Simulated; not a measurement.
One change: `C[S][Zr]([S]C)([S]C)[S]C` becomes `C[S][Ti]([S]C)([S]C)[S]C`.

PBE0-D4/def2-TZVP geometries, multiplicity 1. Each molecule was computed in one conformer, which needn't be the lowest.

Elements past krypton have def2 core potentials. Scalar relativity is left out up to krypton.

| property | `C[S][Zr]([S]C)([S]C)[S]C` |
| --- | --- |
| HOMO energy (PBE0/def2-TZVPP) / eV | -6.93 |
| LUMO energy (PBE0/def2-TZVPP) / eV | -2.20 |
| HOMO–LUMO gap (PBE/def2-TZVPP) / eV | 2.86 |
| HOMO–LUMO gap (ωB97M-V/def2-TZVPP) / eV | 8.75 |
| LUMO energy (PBE/def2-TZVPP) / eV | -2.93 |
| HOMO–LUMO gap (B3LYP/def2-TZVPP) / eV | 4.32 |

What does the change do to each property? (Best estimate.)

Computed: 
```json
{"property": "HOMO energy (PBE0/def2-TZVPP) / eV", "`C[S][Ti]([S]C)([S]C)[S]C`": "-6.96", "shift": "-0.03"}
{"property": "LUMO energy (PBE0/def2-TZVPP) / eV", "`C[S][Ti]([S]C)([S]C)[S]C`": "-2.58", "shift": "-0.38"}
{"property": "HOMO–LUMO gap (PBE/def2-TZVPP) / eV", "`C[S][Ti]([S]C)([S]C)[S]C`": "2.44", "shift": "-0.42"}
{"property": "HOMO–LUMO gap (ωB97M-V/def2-TZVPP) / eV", "`C[S][Ti]([S]C)([S]C)[S]C`": "8.51", "shift": "-0.24"}
{"property": "LUMO energy (PBE/def2-TZVPP) / eV", "`C[S][Ti]([S]C)([S]C)[S]C`": "-3.42", "shift": "-0.49"}
{"property": "HOMO–LUMO gap (B3LYP/def2-TZVPP) / eV", "`C[S][Ti]([S]C)([S]C)[S]C`": "3.97", "shift": "-0.35"}
```

B3LYP here is the variant with VWN-RPA as its local correlation; programs differ in this.

Wall-clock times of runs on species here (21 atoms): PBE0-D4/def2-TZVPP single point (2 runs), 2.4 to 8.5 s each; B97M-V/def2-TZVPP single point (2 runs), 4.3 to 13 s each; wB97M-V/def2-TZVPP single point (2 runs), 6 to 13 s each; PBE0-D4/def2-TZVP relaxation (2 runs), 25 to 84 s each. They ran on one NVIDIA H100 GPU, with 4 threads of AMD EPYC 7R13. The hosts and some GPUs were shared with other jobs. The program was a development build.
